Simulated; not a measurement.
Reactions of `CCOC(=O)CCCCl`.

Program: an electronic-structure code. Geometries: PBE0-D4/def2-TZVP. ΔE: electronic, gas phase. CCSD(T)/CBS adds triple-zeta CCSD(T) − MP2 to the extrapolated MP2 energy (def2 sets, frozen cores). This one scheme is used for every species, atoms too. DFT in def2-TZVPP. No spin–orbit coupling; open shells (•) take unrestricted orbitals. Spin–orbit coupling would lower the free atoms: a little for C, Cl, O. Elements past krypton have def2 core potentials. For Te outer-core shells are correlated without core-valence functions, so the limit isn't a true one: a few kJ/mol of doubt a bond, and 10 to 20 or more in all where bonds break to atoms. Each species was taken in one conformer, which may not be the lowest.

```csv
reaction,B2PLYP (kJ/mol)
`CCOC(=O)CCCCl` + H₂Te → `ClC[TeH]` + `CCOC(=O)CC`,17
`CCOC(=O)CCCCl` + CH₄ → `CCOC(=O)CC` + `CCCl`,8
`CCOC(=O)CCCCl` → `CCCOC(=O)CCCl`,7
`CCOC(=O)CCCCl` → 6 C• + Cl• + 11 H• + 2 O•,8090
`CCOC(=O)CCCCl` + H₂ → `CCOC(=O)CC` + `CCl`,-56
`CCOC(=O)CCCCl` + H–F → `FCCl` + `CCOC(=O)CC`,44
`CCOC(=O)CCCCl` + `C=CC` → `C=CCCC(=O)OCC` + `CCCl`,3
`CCOC(=O)CCCCl` + H₂O → `OCCCCl` + `CCOC=O`,71
`CCOC(=O)CCCCl` + H₂ → `CCOC=O` + `CCCCl`,-37
`CCOC(=O)CCCCl` + CH₃OH → `CCOC(=O)OC` + `CCCCl`,-28
```

Problem. Give the CCSD(T)/CBS values in the same order. (Estimate.)

Solution. The calculation gave: 17, 13, 8, 8170, -46, 62, 4, 84, -26, -19 kJ/mol.

Largest T1 diagnostic: 0.014, for `CCOC=O`.

Wall-clock times of runs on species here (2 to 21 atoms): PBE0-D4/def2-TZVPP single point (19 runs), 0.05 to 8.5 s each on 2 to 4 threads, plus one NVIDIA H100 GPU for 5 of the runs; PBE0-D4/def2-TZVP relaxation (18 runs), 0.15 to 52 s each on 2 to 4 threads, plus one NVIDIA H100 GPU for 5 of the runs. They ran on various AMD EPYC and Arm Neoverse processors (where recorded). Some hosts and some GPUs were shared with other jobs. The program was a development build.
